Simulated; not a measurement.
Results of a calculation; reference values are marked as such.
Q: Ionisation of neutral neptunium, [Rn] 5f4 6d1 7s2, to [Rn] 5f4 6d1 7s1 as the strength of local exchange is varied. Level of theory: scalar-relativistic Kohn-Sham, Slater X-alpha exchange (alpha = 2/3 is LDA exchange), no correlation, spin-polarised, spherical densities, point nucleus; open shells are filled with parallel spins first (spin-orbit coupling, left out, can overturn this in heavy ions) (a radial shooting solver on a logarithmic mesh with Libxc functionals).

| alpha | E(Np) (hartree) | exchange (hartree) | IE (eV) | -e of the level emptied (eV) | <r> of it (bohr) |
|---|---|---|---|---|---|
| 0.635 | -28721.3879 | -435.1141 | 5.040 | 2.954 (7s) | 4.275 |
| 0.667 | -28743.5040 | -457.4043 | 5.156 | 3.074 (7s) | 4.246 |
| 0.681 | -28753.1853 | -467.1671 | 5.209 | 3.128 (7s) | 4.233 |
| 0.786 | -28825.9024 | -540.5979 | 5.617 | 3.555 (7s) | 4.136 |
| x | -28971.9022 | -688.5688 | 6.519 | 4.516 (7s) | 3.940 |

Which alpha was used in the last row?

A: alpha = 0.996. NIST Atomic Spectra Database: 6.266 eV (measured). The Delta-SCF value meets it near alpha = 0.94. Open shells are spherical and high-spin; term and fine-structure splittings are not resolved. Spin-orbit splitting is averaged out at the scalar-relativistic level.

Timing: 10 timed runs behind this took 0.46 to 0.5 s of wall time each (median 0.5 s), on one thread (processor not recorded).
